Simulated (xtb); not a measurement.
Input for xtb, a single point on the radical anion H2S⁻ at a fixed geometry. As a free molecule, H2S doesn't bind an extra electron in a valence orbital; here the minimal basis holds it on the molecule, so the results describe the model and not a stable anion:…
```
$ xtb mol.xyz --gfn 0 --chrg -1 --uhf 1 --alpb benzene --json

# file mol.xyz
3

S     -0.03610000     0.61230000    -0.00000000
H     -0.93710000    -0.36240000    -0.00000000
H      0.97320000    -0.24990000     0.00000000
```

Q: Predict the total energy from GFN0-xTB with ALPB(benzene) (xtb 6.7.1).

A: -5.7016 Eh

Q: Give the partial charges in atom order at the level GFN0-xTB with ALPB(benzene).

A: S1 -0.64, H2 -0.18, H3 -0.18
